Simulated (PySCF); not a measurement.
iridium atom (Ir), quartet (core potentials on Ir).

Input for PySCF:
```python
from pyscf import gto, scf, dft

mol = gto.M(
    atom='''
Ir    0.00000000    0.00000000    0.00000000
''',
    basis='def2-tzvp',
    ecp={'Ir': 'def2-tzvp'},
    spin=3,
    verbose=3,
)

mf = dft.UKS(mol)
mf.xc = 'wb97x_v'
mf = mf.density_fit(auxbasis='def2-universal-jkfit')
mf.kernel()
```

Q: What does this run give for the dipole moment, <S^2>, total energy, HOMO energy, number of basis functions?

A: 
The dipole moment comes out as 0.00 D, the <S^2> is 3.751 and the total energy is -104.1862 Eh. The HOMO energy comes out as -8.29 eV and the number of basis functions is 40.

These values belong to the state on which the SCF converged, which isn't shown to be the lowest.

Q: Roughly what does it cost on one core?

A: roughly 21 core-seconds.
